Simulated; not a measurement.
Final energies of [W(O)2(OH)]+ ([O]=[W+](=[O])[OH]) in kcal/mol relative to the state "singlet", each level at its own relaxed geometry (unnamed code in def2-TZVP with def2 ECPs; open shells unrestricted; singlets unrestricted at PBE, unrestricted at r2SCAN, unrestricted at B3LYP (VWN5), unrestricted at PBE0). A star marks a level that ends at another structure (bonds, symmetry or shape) than PBE0. An optimiser finds the nearest stationary point, so a lower structure may exist.

The multiplicity alone is fixed; the levels may sit in different spatial states of the open shells.

The structure taken as zero, at PBE0/def2-TZVP with def2 ECPs:

```xyz
5

W      0.5456     0.0672     0.6289
O      1.6029    -0.7787    -0.3562
O     -0.3442    -1.1370     1.3789
O     -0.5895     0.9632    -0.4589
H     -1.2147     0.8851    -1.1927
```
Charge +1, spin multiplicity 1.

| state | ends at PBE0 as | PBE | r2SCAN | B3LYP (VWN5) | PBE0 |
|---|---|---|---|---|---|
| singlet | bonds of the start, pyramidal, angles summing to 318° (Cs) | 0.0 | 0.0 | 0.0 | 0.0 |
| triplet | bonds of the start, pyramidal, angles summing to 346° (C1) | 48.0* | 43.1 | 41.5 | (withheld) |

Question: Estimate the withheld PBE0 energies.

Answer: 
- triplet, PBE0: 42.5

* triplet, PBE: same bonds, pyramidal, angles summing to 342° (Cs); against PBE0: O–W 1.76/1.82 against 1.67/1.81/1.84 Å; H–O–W–O torsions 64/65° against 16/119°, perhaps another electronic state.

Spin–orbit coupling is left out, which matters for heavy atoms.
